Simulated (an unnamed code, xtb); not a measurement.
One start relaxed at several levels (xtb for GFN2-xTB, else the unnamed code in def2-TZVP; the unnamed code runs restricted): SiCF6, start arrangement: two monomers face to face.

```xyz
8

Si    -0.4435    -0.9400    -0.9894
C      0.4435     0.9400     0.9894
F     -0.5321     0.2959    -2.1239
F     -1.7807    -1.3073    -0.0411
F      0.9824    -1.8086    -0.8033
F     -0.6854     1.6277     0.8420
F      0.5136    -0.0384     1.8875
F      1.5021     1.2308     0.2387
```
Charge 0, spin multiplicity 1.

Bonds are judged by distance (1.2 times the sum of covalent radii, 1.32 for bridging hydrogen, 1.5 where pieces are held stiffly; atoms across a flat four-ring of two O, N, S or halogen bridges, and doubly bridged s-block atoms, are not joined).

```
level                                                      first stationary point  lowering from it (kcal/mol)                                                                                                       final structure  point group  C–F bonds (Å)  C–Si bonds (Å)  F–Si bonds (Å)  lowest mode (cm⁻¹)  rough cost (core-s, shared machine)
----------  ---------------------------------------------------------------------  ---------------------------  --------------------------------------------------------------------------------------------------------------------  -----------  -------------  --------------  --------------  ------------------  -----------------------------------
GFN2-xTB    very flat minimum (lowest mode 12 cm⁻¹; its symmetry is not resolved)                          0.0  three-dimensional, 7 bonds (1 C with 4 neighbours, 6 F with 1 neighbour, 1 Si with 4 neighbours) FC(F)(F)[Si](F)(F)F          C3v          1.343           1.929           1.573                  12                                    -
PBE-D3(BJ)                                                                minimum                          0.0  three-dimensional, 7 bonds (1 C with 4 neighbours, 6 F with 1 neighbour, 1 Si with 4 neighbours) FC(F)(F)[Si](F)(F)F          C3v          1.360           1.923           1.585                  34                                  100
```
